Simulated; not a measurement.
Which is lower?

The two ends of one reaction step of C3H9F3NSi, doublet (PBE0-D4/def2-TZVP).

A:

```xyz
17
angstrom
H 1.7387 0.8178 -0.2680
C 1.4263 0.0684 -1.0090
N 0.0264 -0.2588 -0.9055
C -0.8582 0.8469 -1.1731
Si -0.5151 -1.7554 -0.2694
C 0.0432 0.7543 2.4333
F 0.6784 1.8704 2.1485
F 0.3701 0.3103 3.6238
F -1.2558 0.9060 2.3184
H 1.6583 0.4726 -2.0033
H 2.0409 -0.8226 -0.8628
H -0.6793 1.2525 -2.1778
H -0.7287 1.6720 -0.4586
H -1.9004 0.5253 -1.1247
H -1.8970 -1.9907 -0.7649
H -0.5616 -1.8470 1.2239
H 0.4139 -2.8222 -0.7305
```

B:

```
17
angstrom
H 1.0720 0.8448 1.3225
C 1.2818 0.0233 -0.9961
N -0.0416 -0.3498 -1.0594
C -0.9949 0.6778 -1.4260
Si -0.5698 -1.8791 -0.4175
C 0.5599 1.0754 2.2629
F 1.0987 2.1433 2.8515
F 0.6350 0.0480 3.1087
F -0.7321 1.3337 2.0355
H 1.5743 0.9373 -1.4986
H 2.0196 -0.7536 -0.8413
H -0.6912 1.1524 -2.3648
H -1.0753 1.4534 -0.6566
H -1.9830 0.2392 -1.5718
H -1.8560 -2.2129 -1.0781
H -0.7783 -1.8526 1.0566
H 0.4810 -2.8806 -0.7274
```

Computed with an electronic-structure code (basis: def2-TZVPP); correlated methods freeze the cores; orbitals are unrestricted. B3LYP uses VWN-RPA correlation.

(1) Which structure is lower at CCSD(T), and by how much? (Judge from chemistry; the value comes from the calculation.)

T1 diagnostic: at most 0.015. ⟨S²⟩ of the unrestricted Hartree–Fock references: 0.75 to 0.76 (a pure state has 0.75).

Answers

(1) Computed: B, by 0.716 eV (electronic energy, against the other). By their contacts, A is a complex of C₂H₉NSi (CN(C)[SiH3]) + CF₃ ([F][C]([F])[F]) and B is a complex of C₂H₈NSi ([CH2][N]([CH3])[SiH3]) + CHF₃ ([F][CH]([F])[F]).

All methods give the same order:

```
      method  E(B) − E(A) (eV)
       SPW92            -0.746
      PBE-D4            -0.675
     BLYP-D4            -0.713
   r2SCAN-D4            -0.637
      B97M-V            -0.675
     PBE0-D4            -0.664
    B3LYP-D4            -0.711
  r2SCAN0-D4            -0.629
    BHLYP-D4            -0.698
CAM-B3LYP-D4            -0.706
     wB97X-V            -0.675
     wB97M-V            -0.730
      B2PLYP            -0.708
    PBE-QIDH            -0.665
  RPA on PBE            -0.709
          HF            -0.568
         MP2            -0.672
        CCSD            -0.706
     CCSD(T)            -0.716
```

Labels in which every atom is bracketed show which atoms are joined, not bond orders.

For scale, one of the runs: CCSD(T)/def2-TZVPP, 385 basis functions, launched by `dft run in.yaml --threads 4 --pin off --events-out ev --progress --plain --max-ram 66560MiB --backend cuda --devices 0, --max-vram 37GiB`. The run took 3.1 min on 4 CPU threads of an AMD EPYC 7R13 and a share of one NVIDIA H100 (shared host), with 1.7 GiB of host memory at its peak.
